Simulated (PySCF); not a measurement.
Record of a relaxation.

Compound: CH7ClSi2Te.
Bonds: C1–Si2, Si2–Te3, Te3–Si4, Si4–Cl5. Hydrogens: H6, H7, H8 on C1; H9, H10 on Si2; H11, H12 on Si4.

Method: PySCF 2.14.0, PBE0-D3(BJ)/def2-SVP geometry optimisation, gas phase, def2 core potentials past Kr; density fitting, grid level 1; the optimiser is geomeTRIC in internal coordinates, started from a GFN2-xTB structure with every atom displaced at random (about 0.01 Å). The frame can shift and turn from step to step; on so coarse a grid that alone can change the energy by a few meV, and forces under 0.02 eV/Å are noise.

Step 0: E = -36703.5743 eV, largest atomic force 1.523 eV/Å
```
atom  x, y, z in Å  |  force x, y, z in eV/Å
C1     -1.624    0.337   -0.535   -0.352   0.802   0.494
Si2    -1.046   -1.124    0.472    0.118   0.804  -0.109
Te3     0.753   -0.439    2.074    0.272   0.033   0.163
Si4     2.275    0.652    0.401   -1.474  -0.168   0.129
Cl5     2.117   -0.240   -1.429   -0.040  -0.364  -0.642
H6     -2.013    1.165    0.099    0.220  -0.374  -0.042
H7     -0.835    0.765   -1.152    0.416   0.006  -0.172
H8     -2.439    0.081   -1.208   -0.378  -0.346  -0.321
H9     -2.114   -1.631    1.340   -0.336  -0.196   0.347
H10    -0.586   -2.183   -0.410    0.288  -0.595  -0.385
H11     3.609    0.529    0.865    1.413  -0.149   0.548
H12     1.942    2.058    0.182   -0.147   0.547  -0.010
```

Step 1: E = -36703.7095 eV, largest atomic force 0.238 eV/Å
```
atom  x, y, z in Å  |  force x, y, z in eV/Å
C1     -1.626    0.476   -0.463    0.093  -0.068  -0.150
Si2    -1.035   -1.057    0.437   -0.079  -0.106   0.112
Te3     0.824   -0.574    2.072   -0.003   0.038  -0.133
Si4     2.217    0.502    0.308    0.157  -0.128   0.015
Cl5     2.037   -0.454   -1.542   -0.011   0.100   0.215
H6     -1.950    1.236    0.257   -0.041   0.100   0.099
H7     -0.823    0.899   -1.085    0.003  -0.013  -0.002
H8     -2.473    0.233   -1.125    0.025  -0.028   0.038
H9     -2.106   -1.605    1.326   -0.002   0.002  -0.032
H10    -0.574   -2.139   -0.482   -0.031   0.070  -0.026
H11     3.634    0.396    0.774   -0.086   0.048  -0.106
H12     1.857    1.929    0.080   -0.025  -0.017  -0.029
```

Step 2: E = -36703.7186 eV, largest atomic force 0.061 eV/Å
```
atom  x, y, z in Å  |  force x, y, z in eV/Å
C1     -1.596    0.472   -0.463    0.026   0.049   0.001
Si2    -1.046   -1.069    0.449   -0.016  -0.028   0.048
Te3     0.834   -0.598    2.066   -0.013  -0.016  -0.020
Si4     2.209    0.507    0.313    0.024  -0.015  -0.032
Cl5     2.005   -0.436   -1.532    0.012   0.007   0.060
H6     -1.903    1.249    0.252    0.000  -0.002  -0.019
H7     -0.782    0.868   -1.089   -0.005  -0.017   0.004
H8     -2.448    0.238   -1.121   -0.007  -0.009   0.009
H9     -2.128   -1.596    1.335    0.004   0.004  -0.008
H10    -0.611   -2.148   -0.482   -0.006   0.004  -0.018
H11     3.634    0.431    0.740   -0.012   0.016  -0.025
H12     1.813    1.925    0.090   -0.006   0.006   0.001
```

Step 3: E = -36703.7207 eV, largest atomic force 0.037 eV/Å
```
atom  x, y, z in Å  |  force x, y, z in eV/Å
C1     -1.579    0.475   -0.457   -0.004   0.022   0.026
Si2    -1.054   -1.076    0.454    0.009   0.020   0.004
Te3     0.843   -0.625    2.056    0.013  -0.018   0.010
Si4     2.202    0.509    0.309   -0.030   0.013  -0.017
Cl5     2.022   -0.448   -1.527    0.001  -0.015  -0.014
H6     -1.868    1.262    0.255    0.007  -0.008  -0.019
H7     -0.760    0.849   -1.089    0.001  -0.009  -0.008
H8     -2.439    0.252   -1.108   -0.007   0.002  -0.002
H9     -2.139   -1.589    1.344   -0.001   0.000   0.003
H10    -0.644   -2.155   -0.488    0.001  -0.009  -0.003
H11     3.629    0.474    0.727    0.014   0.003   0.017
H12     1.769    1.916    0.081   -0.003   0.000   0.004
```

Step 4: E = -36703.7219 eV, largest atomic force 0.053 eV/Å
```
atom  x, y, z in Å  |  force x, y, z in eV/Å
C1     -1.553    0.478   -0.451   -0.015  -0.005   0.023
Si2    -1.058   -1.082    0.463    0.009   0.038  -0.021
Te3     0.858   -0.662    2.048    0.021  -0.023   0.033
Si4     2.184    0.509    0.301   -0.033   0.028   0.006
Cl5     2.024   -0.455   -1.531    0.003  -0.019  -0.050
H6     -1.817    1.280    0.254    0.008  -0.003  -0.007
H7     -0.731    0.824   -1.095   -0.002  -0.002  -0.011
H8     -2.424    0.271   -1.094   -0.003   0.006  -0.003
H9     -2.147   -1.573    1.359   -0.006   0.000   0.002
H10    -0.678   -2.166   -0.487    0.004  -0.011   0.010
H11     3.613    0.516    0.713    0.015  -0.004   0.023
H12     1.709    1.903    0.078    0.000  -0.005  -0.004
```

Step 5: E = -36703.7231 eV, largest atomic force 0.051 eV/Å
```
atom  x, y, z in Å  |  force x, y, z in eV/Å
C1     -1.525    0.482   -0.445   -0.014  -0.025   0.007
Si2    -1.065   -1.086    0.473    0.006   0.039  -0.018
Te3     0.883   -0.715    2.034    0.022  -0.010   0.011
Si4     2.165    0.507    0.289   -0.020   0.017   0.031
Cl5     2.043   -0.457   -1.547    0.000  -0.009  -0.051
H6     -1.748    1.302    0.254    0.009   0.001   0.005
H7     -0.704    0.790   -1.109   -0.005   0.006  -0.009
H8     -2.413    0.297   -1.069   -0.002   0.005   0.003
H9     -2.156   -1.546    1.383   -0.009   0.001  -0.002
H10    -0.729   -2.183   -0.480    0.007  -0.008   0.016
H11     3.592    0.567    0.703    0.005  -0.010   0.017
H12     1.638    1.884    0.071    0.000  -0.007  -0.010
```

Step 6: E = -36703.7237 eV, largest atomic force 0.030 eV/Å
```
atom  x, y, z in Å  |  force x, y, z in eV/Å
C1     -1.505    0.485   -0.441   -0.003  -0.026  -0.013
Si2    -1.070   -1.087    0.484   -0.002   0.016  -0.004
Te3     0.910   -0.763    2.016    0.010  -0.001  -0.003
Si4     2.152    0.504    0.277    0.003   0.007   0.024
Cl5     2.059   -0.445   -1.571    0.001   0.004  -0.023
H6     -1.687    1.320    0.250    0.006   0.006   0.013
H7     -0.692    0.759   -1.130   -0.005   0.008  -0.003
H8     -2.413    0.318   -1.042   -0.004   0.003   0.010
H9     -2.162   -1.514    1.410   -0.009   0.002  -0.005
H10    -0.777   -2.199   -0.466    0.007  -0.003   0.012
H11     3.577    0.598    0.698   -0.004  -0.010   0.001
H12     1.587    1.867    0.071    0.000  -0.005  -0.009
```

Step 7: E = -36703.7240 eV, largest atomic force 0.024 eV/Å
```
atom  x, y, z in Å  |  force x, y, z in eV/Å
C1     -1.500    0.484   -0.439    0.007  -0.011  -0.020
Si2    -1.075   -1.086    0.492   -0.003  -0.006   0.010
Te3     0.930   -0.792    2.000   -0.002   0.006  -0.015
Si4     2.153    0.502    0.268    0.011  -0.003   0.004
Cl5     2.072   -0.425   -1.593   -0.002   0.010   0.008
H6     -1.653    1.328    0.248    0.003   0.004   0.011
H7     -0.699    0.739   -1.148   -0.002   0.005   0.003
H8     -2.424    0.327   -1.018   -0.005   0.001   0.013
H9     -2.164   -1.490    1.431   -0.003   0.000  -0.005
H10    -0.808   -2.210   -0.452    0.004   0.001   0.003
H11     3.576    0.605    0.694   -0.006  -0.006  -0.008
H12     1.574    1.861    0.074   -0.001  -0.001  -0.004
```

**Question.** Summarise the path.

**Answer.** The energy falls by 3.45 kcal/mol from step 0 to step 7; nine tenths of that is first reached at step 1. It falls at every step. The largest force goes from 1.523 to 0.024 eV/Å. Among the bonds Si4–H11 changes most, from 1.418 to 1.489 Å; the atoms move by 0.229 Å rms after alignment.

**Question.** Follow the three bonds and two angles with the largest change from start to end.

**Answer.** 
| step | E above end (kcal/mol) | largest force (eV/Å) | Si4–H11 (Å) | Si4–Cl5 (Å) | Si2–H10 (Å) | Si2–Te3–Si4 (°) | H6–C1–H8 (°) |
| --- | --- | --- | --- | --- | --- | --- | --- |
| 0 | 3.45 | 1.523 | 1.418 | 2.042 | 1.453 | 97.4 | 105.5 |
| 1 | 0.33 | 0.238 | 1.496 | 2.090 | 1.492 | 92.1 | 108.7 |
| 2 | 0.12 | 0.061 | 1.490 | 2.082 | 1.490 | 92.5 | 108.8 |
| 3 | 0.08 | 0.037 | 1.488 | 2.079 | 1.490 | 92.6 | 108.8 |
| 4 | 0.05 | 0.053 | 1.488 | 2.077 | 1.491 | 92.4 | 108.8 |
| 5 | 0.02 | 0.051 | 1.488 | 2.077 | 1.491 | 92.1 | 108.7 |
| 6 | 0.01 | 0.030 | 1.489 | 2.079 | 1.492 | 91.9 | 108.7 |
| 7 | 0.00 | 0.024 | 1.489 | 2.080 | 1.492 | 92.0 | 108.7 |

The cost below is that of the whole optimisation. Hardware: one thread, Intel Xeon 6975P-C (x86_64), no GPU, shared host with 192 logical CPUs at a one-minute load of 33. Cost: 45 s wall, 0.57 GiB resident at most.
